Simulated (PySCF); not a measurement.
**Energy profile**

The step: Si₂H₄ ([SiH][SiH3]) + CH₄O ([CH3][OH]) → CH₈OSi₂ ([CH3][O][SiH2][SiH3]); bonds formed: Si1–H3; dative contacts that become bonds: Si1–O4; bonds broken: H3–O4 (atoms numbered as in the saddle structure below).

Si1  (-1.400, -0.478, 0.124)
Si2  (0.550, -1.794, 0.127)
H3  (-1.685, 0.917, -0.666)
O4  (-0.889, 1.334, 0.219)
C5  (0.377, 1.699, -0.308)
H6  (-1.972, -0.691, 1.492)
H7  (1.394, -1.529, -1.071)
H8  (1.408, -1.636, 1.337)
H9  (0.092, -3.211, 0.065)
H10  (0.540, 1.257, -1.297)
H11  (0.423, 2.785, -0.389)
H12  (1.162, 1.348, 0.368)
(Å)

Electronic energies by CCSD(T) at an estimated basis limit (MP2 extrapolated from triple and quadruple zeta, plus CCSD(T) − MP2 in triple zeta), on PBE0-D4/def2-TZVP structures; CH8OSi2, closed shell; no counterpoise correction. Computed with PySCF 2.14 with density fitting (its default auxiliary sets; JK sets also for MP2 and CCSD(T)) (basis: def2-TZVPP and def2-QZVPP); correlated methods freeze the cores. Extrapolation: Hartree–Fock as exp(−7.88 √X), correlation as X^−2.97.

Question: Give the profile in kJ/mol, counted from the separated reactants. (Judge from chemistry; the value comes from the calculation.)

Answer: The calculation gives:
```csv
point,kJ/mol
"separated: Si2H4 (linked as [SiH][SiH3]; Si1, Si2, H6, H7, H8, H9; singlet) + CH4O (linked as [CH3][OH]; H3, O4, C5, H10, H11, H12; singlet)",0.0
start structure,-89.3
saddle,8.8
end structure,-308.7
```

The T1 diagnostic stays at or below 0.016. The restricted Hartree–Fock reference is unstable towards an unrestricted one at one or more of these structures.

Losses and insertions of silylenes and their heavier kin drive the gas-phase chemistry of silicon and germanium vapour deposition.

For scale, one of the runs: CCSD(T)/def2-TZVPP, 258 basis functions, launched by `OMP_NUM_THREADS=4 python run.py`. Time: 31 min of wall clock on 4 CPU threads of an Intel Xeon; the host was shared. Peak host memory: 5.5 GiB.
